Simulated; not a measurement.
Coupled-cluster diagnostics for the cluster B₂O₄H₂.

Geometry of the singlet (PBE0-D4/def2-SVP):

Cartesian coordinates in Å:
```
B 0.1866 0.6256 0.3046
B -0.3176 -0.9774 -1.0690
O 0.5395 1.8215 0.7986
O -0.4148 -1.5270 0.1836
O 0.0478 0.3366 -1.0352
O -0.0845 -0.4792 1.0960
H 0.5871 1.8413 1.7597
H -0.5440 -1.6415 -2.0384
```

Correlated methods freeze 6 core orbitals. The structure holds one bond between oxygen atoms, so isomers without such links may lie far lower. The structure comes from a short search, and lower isomers may exist.

(1) Estimate the CCSD(T) correlation energy, the shares of MP2 and (T), T1 and the reference's ⟨S²⟩ for: charge 0, singlet, own geometry in def2-TZVPP; and the rough time on 4 threads of Intel Xeon Platinum 8259CL on a shared host.

## Answers

(1) 
```json
{"state": "charge 0, singlet, own geometry", "basis": "def2-TZVPP", "correlation (eV)": "-31.809", "MP2 share (%)": "95.1", "(T) share (%)": "3.9", "T1": "0.016", "⟨S²⟩ (pure)": "0.00 (0.00)", "wall time": "61 s"}
```
Customary marks for T1 are 0.02 (closed shells), 0.045 (open shells) and about 0.05 (3d metals). T1 stays under 0.02 throughout.
